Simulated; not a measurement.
Reactions of `NC(F)[SiH3]`.

Isolated molecules relaxed with PBE0-D4/def2-TZVP; ΔE leaves out vibrations. CBS: MP2 limit from def2 TZ/QZ plus the TZ coupled-cluster correction, frozen cores. This one scheme is used for every species. DFT in def2-TZVPP. B3LYP here is the variant with VWN-RPA as its local correlation; programs differ in this. def2 core potentials past Kr. For Ge, Se, Sn, Te outer-core shells are correlated without core-valence functions, which leaves a few kJ/mol of doubt a bond. Scalar relativity is left out up to krypton. One conformer a species, not always the lowest. Close contacts that the SMILES don't draw, and that count in the energies: H···Al 1.92 Å in `[CH3][Al]1[BH][SiH2]1`; H···Al 1.90 Å in `[SiH3][Al]1[BH][SiH2]1`.

```csv
reaction,B3LYP-D4 (eV),CCSD(T)/CBS(def2) (eV)
`NC(F)[SiH3]` + `O/C=C(/Cl)[SeH]` → `NC(F)[SiH2]O` + `C=C(Cl)[SeH]`,-1.62,-1.71
`NC(F)[SiH3]` + H₂O → `OC(F)[SiH3]` + NH₃,0.19,0.23
`NC(F)[SiH3]` + H₂Te → `FC([SiH3])[TeH]` + NH₃,0.02,-0.09
`NC(F)[SiH3]` + `[CH3][Ge]([NH2])([F])[Cl]` → `C[SiH2]C(N)F` + `[NH2][GeH]([F])[Cl]`,0.05,0.06
`NC(F)[SiH3]` + H₂Se → `NC([SiH3])[SeH]` + H–F,0.01,-0.18
`NC(F)[SiH3]` + `O[SiH2]F` → `NC(F)O[SiH2]F` + SiH₄,0.13,0.17
`NC(F)[SiH3]` + `[CH3][Al]1[BH][SiH2]1` → `[SiH3][Al]1[BH][SiH2]1` + `CC(N)F`,-0.14,-0.18
`NC(F)[SiH3]` + `[F][SnH2][F]` → `[F][SnH]([F])[SiH3]` + `NCF`,-0.65,-0.65
`NC(F)[SiH3]` + `C[CH2][GeH3]` → `[SiH3]C[CH2][GeH3]` + `NCF`,-0.17,-0.20
`NC(F)[SiH3]` + `C#CO` → `C#CO[SiH3]` + `NCF`,-1.21,-1.21
```

Largest T1 diagnostic: 0.016, for `[SiH3][Al]1[BH][SiH2]1`.

Wall-clock times of runs on species here (2 to 14 atoms): PBE0-D4/def2-TZVPP single point (28 runs), 0.15 to 7 s each on 2 to 4 threads, plus one NVIDIA H100 GPU for one of the runs; PBE0-D4/def2-TZVP vibrational analysis (23 runs), 0.8 s to 5 min each on 2 to 4 threads. They ran on various AMD EPYC, Arm Neoverse and Intel Xeon processors (where recorded). Some hosts and some GPUs were shared, so the times are rough. The program was a development build.
